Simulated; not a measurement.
Consider the ligand exchange at a B–N bond: `CB(Cl)N=C=O` + HCl → `CB(Cl)Cl` + `N=C=O`.

Computed with an electronic-structure code on PBE0-D4/def2-TZVP structures; ΔE is electronic, products minus reactants. CBS: MP2 limit from def2 TZ/QZ plus the TZ coupled-cluster correction, frozen cores. This one scheme is used for every species. Functionals use def2-TZVPP. One conformer a species, not always the lowest.

Question: Is it downhill or uphill in electronic energy at CCSD(T)/CBS, and by how much? (Estimate.)

Answer: The calculation gave: Uphill: ΔE = +4.4 kcal/mol.

Question: What do these levels give: PBE-D4, BLYP-D4, B97M-V, ωB97M-V, MP2/def2-TZVPP, MP2/CBS(def2)? (Best estimate.)

Answer: The calculation gave: PBE-D4 3.6, BLYP-D4 5.0, B97M-V 4.5, ωB97M-V 4.2, MP2/def2-TZVPP 4.5, MP2/CBS(def2) 4.2 kcal/mol.

Question: What do rigid-rotor, harmonic-oscillator terms from PBE0-D4/def2-TZVP frequencies (298.15 K, 1 bar) make of the CCSD(T)/CBS value? (Estimate.)

Answer: The calculation gave: ΔZPE = +1.1 kcal/mol, ΔH = +5.0 kcal/mol, ΔS = 8 J/(mol·K), ΔG = +4.4 kcal/mol. Modes under 50 cm⁻¹ make the entropy rough.

Largest T1 diagnostic among the species: 0.018.

Leaving LDA and LC-ωPBE aside and taking each functional with its dispersion term where it has one, the values, not all of them listed here, spread over 2.3 kcal/mol, from PBE-D4 to BHLYP-D4. LDA lies +1.1 kcal/mol from PBE without D4. In def2-TZVPP, CCSD(T) changes the Hartree–Fock value by −1.8 kcal/mol (the triples alone add −0.4 kcal/mol) and MP2 changes it by −2.0 kcal/mol. From BLYP to BHLYP (50 % exact exchange), in def2-TZVPP and without D4, ΔE moves by +1.2 kcal/mol.

Wall-clock times of runs on species here (2 to 9 atoms): BLYP-D4/def2-TZVPP single point (4 runs), 0.2 to 1.9 s each; BHLYP-D4/def2-TZVPP single point (4 runs), 0.25 to 2.9 s each; wB97M-V/def2-TZVPP single point (4 runs), 0.8 to 10 s each; PBE0-D4/def2-TZVP vibrational analysis (4 runs), 1.5 s to 2.2 min each. They ran on 2 to 4 threads of Arm Neoverse V1 (where recorded). Some hosts were shared, and the program was a development build.
